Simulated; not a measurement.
Reactions of `O=C[SiH2]O[SiH3]`.

Calculated with an electronic-structure code (gas phase, PBE0-D4/def2-TZVP geometries, no zero-point term in ΔE). CBS: MP2 limit from def2 TZ/QZ plus the TZ coupled-cluster correction, frozen cores. This one scheme is used for every species. DFT in def2-TZVPP. Each species was taken in one conformer, which may not be the lowest.

```
                                                                 reaction  CCSD(T)/CBS(def2) (kJ/mol)
`O=C[SiH2]O[SiH3]` + `[AlH2][SiH3]` → `O=C[SiH2][SiH2][AlH2]` + `O[SiH3]`                          99
                      `O=C[SiH2]O[SiH3]` + CH₄ → `C[SiH2]C=O` + `O[SiH3]`                         117
                `O=C[SiH2]O[SiH3]` + `C=CS` → `C=CSC=O` + `[SiH3]O[SiH3]`                         -30
                        `O=C[SiH2]O[SiH3]` + H₂ → `[SiH3]O[SiH3]` + `C=O`                         -29
                      `O=C[SiH2]O[SiH3]` + H–F → `O=CF` + `[SiH3]O[SiH3]`                           ?
```

**Question.** Fill in the missing values. (Best estimate.)

**Answer.** The calculation gave: `O=C[SiH2]O[SiH3]` + H–F → `O=CF` + `[SiH3]O[SiH3]`: -12.9 kJ/mol.

Largest T1 diagnostic: 0.016, for `C=CSC=O`.

Wall-clock times of runs on species here (2 to 12 atoms): PBE0-D4/def2-TZVPP single point (13 runs), 0.05 to 4.4 s each; PBE0-D4/def2-TZVP vibrational analysis (11 runs), 0.15 s to 3.2 min each. They ran on 2 to 4 threads of various Arm Neoverse and Intel Xeon processors (where recorded). Some hosts were shared, and the program was a development build.
